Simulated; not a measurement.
Problem. These are the eigenvalues of the occupied orbitals of an atom or ion with whole-number occupations (hartree). All-electron calculation, scalar-relativistic Kohn-Sham, PBE, spin-polarised, spherical densities, finite nucleus; Fermi nuclear charge, rms radius of each element as measured or else 0.836 A^(1/3) + 0.57 fm. Program: a radial shooting solver on a logarithmic mesh with Libxc functionals.

orbital  eigenvalue
1s up     -3637.049
1s down   -3637.040
2s up     -674.8358
2s down   -674.8293
2p up     -574.8180
2p down   -574.8092
3s up     -176.7199
3s down   -176.7135
3p up     -148.4137
3p down   -148.4065
3d up     -121.2727
3d down   -121.2651
4s up     -53.20209
4s down   -53.19031
4p up     -43.89236
4p down   -43.87990
4d up     -33.65763
4d down   -33.64300
4f up     -22.49901
4f down   -22.48180
5s up     -21.03034
5s down   -20.95880
5p up     -17.97749
5p down   -17.90213
7d up      -5.59214

Which element is it, and in what charge state? The configuration may be excited. Open shells, if any, are filled with parallel spins first.

Solution. Z = 86, radon, charge +18: Rn18+ in [Kr] 4d10 4f14 5s2 5p5 7d1. The list shows which subshells hold electrons but not how many an open one holds; the 1s level, -3637 hartree, gives Z - s = 85.3 by -(Z - s)^2/2, which with screening and relativity narrows Z to a few neighbours, and the depths of the outer levels then fix element, charge and occupations together.

The calculation behind this took 0.22 s of wall time on one thread (processor not recorded).
